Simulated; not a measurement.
Q: Species: the mendelevium ion Md+. Configuration: [Rn] 5f13 7s0.75 6f0.25 (fractional occupations, a model configuration). Method: Dirac Kohn-Sham, PBE, spin-unpolarised, spherical densities, finite nucleus; open shells fill j = l - 1/2 first; Fermi nuclear charge, rms radius 5.89 fm (estimated from 0.836 A^(1/3) + 0.57 fm); computed with a radial shooting solver on a logarithmic mesh with Libxc functionals. Some entries of the table are withheld. Estimate them.

| orbital | occ. | eigenvalue (eV) | r(max) (bohr) | <r> (bohr) |
|---|---|---|---|---|
| 1s1/2 | 2 | -145771.8 | (1) | 0.01181 |
| 2s1/2 | 2 | -28247.71 | 0.04183 | 0.04866 |
| 2p1/2 | 2 | -27374.60 | 0.02891 | 0.03877 |
| 2p3/2 | 4 | -21216.31 | 0.03909 | 0.05031 |
| 3s1/2 | 2 | -7339.356 | 0.1188 | 0.1274 |
| 3p1/2 | 2 | -6929.100 | 0.1092 | 0.1188 |
| 3p3/2 | 4 | -5475.900 | 0.1292 | 0.1394 |
| 3d3/2 | 4 | (2) | (3) | 0.1196 |
| 3d5/2 | 6 | (4) | (5) | 0.1255 |
| 4s1/2 | 2 | (6) | 0.2633 | 0.2746 |
| 4p1/2 | 2 | -1778.075 | 0.2583 | 0.2712 |
| 4p3/2 | 4 | -1381.836 | 0.2959 | 0.3103 |
| 4d3/2 | 4 | -1078.213 | 0.2824 | 0.3037 |
| 4d5/2 | 6 | -1008.273 | 0.2927 | 0.3148 |
| 4f5/2 | 6 | -608.1625 | 0.2438 | 0.2970 |
| 4f7/2 | 8 | -588.6184 | 0.2482 | 0.3023 |
| 5s1/2 | 2 | -459.0048 | 0.5346 | 0.5569 |
| 5p1/2 | 2 | -378.7910 | 0.5446 | 0.5726 |
| 5p3/2 | 4 | -275.3726 | 0.6191 | 0.6547 |
| 5d3/2 | 4 | -158.0026 | 0.6539 | 0.7142 |
| 5d5/2 | 6 | -142.7712 | 0.6771 | 0.7423 |
| 6s1/2 | 2 | -69.4611 | 1.121 | 1.233 |
| 6p1/2 | 2 | -45.6000 | 1.214 | 1.374 |
| 6p3/2 | 4 | -30.0548 | 1.439 | 1.665 |
| 5f5/2 | 6 | -14.5486 | 0.7971 | 1.065 |
| 5f7/2 | 7 | -12.4060 | 0.8147 | 1.109 |
| 7s1/2 | 0.75 | -10.5370 | 2.952 | 3.403 |
| 6d3/2 | 0 | -7.5308 | 2.097 | 2.825 |
| 6d5/2 | 0 | -6.8742 | 2.259 | 3.040 |
| 7p1/2 | 0 | -6.7772 | (7) | 4.261 |
| 7p3/2 | 0 | -5.5369 | (8) | 5.050 |
| 6f5/2 | 0.25 | -1.7490 | 10.76 | 11.37 |
| 6f7/2 | 0 | -1.7471 | 10.78 | 11.40 |

A: 
(1) 1s1/2 r(max) (bohr): 0.006778
(2) 3d3/2 eigenvalue (eV): -4830.169
(3) 3d3/2 r(max) (bohr): 0.09855
(4) 3d5/2 eigenvalue (eV): -4553.153
(5) 3d5/2 r(max) (bohr): 0.1037
(6) 4s1/2 eigenvalue (eV): -1970.531
(7) 7p1/2 r(max) (bohr): 3.646
(8) 7p3/2 r(max) (bohr): 4.376

Cost: the calculation behind this took 0.51 s (wall time) on one thread (processor not recorded).
